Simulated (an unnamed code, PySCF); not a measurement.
Reaction R1 → P1, each structure at its B3LYP-D3(BJ)/def2-TZVP stationary point, reached from a drawn start; harmonic modes at that level show minima.
R1, BGeH7O2 (SMILES B[O][GeH3].O) (charge 0, multiplicity 1):
| atom | x (Å) | y (Å) | z (Å) |
|---|---|---|---|
| O | 0.5150 | 0.2084 | 0.1384 |
| Ge | -1.2126 | 0.1875 | 0.7308 |
| H | -1.5199 | -1.2705 | 1.0711 |
| H | -2.0528 | 0.7261 | -0.4292 |
| H | -1.2549 | 1.1084 | 1.9604 |
| B | 1.5496 | 0.8870 | 0.6662 |
| H | 1.3999 | 1.5805 | 1.6343 |
| H | 2.6165 | 0.7755 | 0.1360 |
| O | -0.2289 | -1.6928 | -1.8291 |
| H | 0.3552 | -1.1000 | -1.3325 |
| H | -0.1670 | -1.4099 | -2.7464 |
P1, BGeH7O2 (SMILES BO.[OH][GeH3]) (charge 0, multiplicity 1):
| atom | x (Å) | y (Å) | z (Å) |
|---|---|---|---|
| Ge | -1.3033 | -1.4037 | 1.0569 |
| H | -0.9840 | -2.4737 | -0.0005 |
| H | -2.5138 | -0.5491 | 0.6804 |
| H | -1.4361 | -2.0343 | 2.4531 |
| O | 0.0542 | -0.2053 | 1.1025 |
| H | 0.9134 | -0.5985 | 1.2863 |
| B | 1.3143 | 1.5342 | -1.6335 |
| H | 1.4789 | 2.2612 | -2.5680 |
| H | 2.0963 | 0.6568 | -1.3773 |
| O | 0.2256 | 1.7221 | -0.8721 |
| H | 0.1544 | 1.0905 | -0.1279 |

P less R. No zero-point or thermal terms; no spin–orbit coupling. One arrangement of each flexible species, with no search for the lowest. No counterpoise correction.

The values were computed with the unnamed code (Gaussian basis) for Hartree–Fock, density functionals and correlated methods; PySCF for the D3/D4 terms. All values are computed, each at the level named.

One of these levels gives -1.23 kcal/mol for the reaction energy. Which one is it?
A. BHLYP-D4/def2-TZVPPD
B. wB97X-V/def2-TZVPPD
C. SVWN5/def2-TZVPPD
D. BHLYP/def2-TZVPPD

B, wB97X-V/def2-TZVPPD. The others give -2.41 (SVWN5/def2-TZVPPD), -1.72 (BHLYP/def2-TZVPPD), -0.89 (BHLYP-D4/def2-TZVPPD)

The unnamed code is an electronic-structure program.
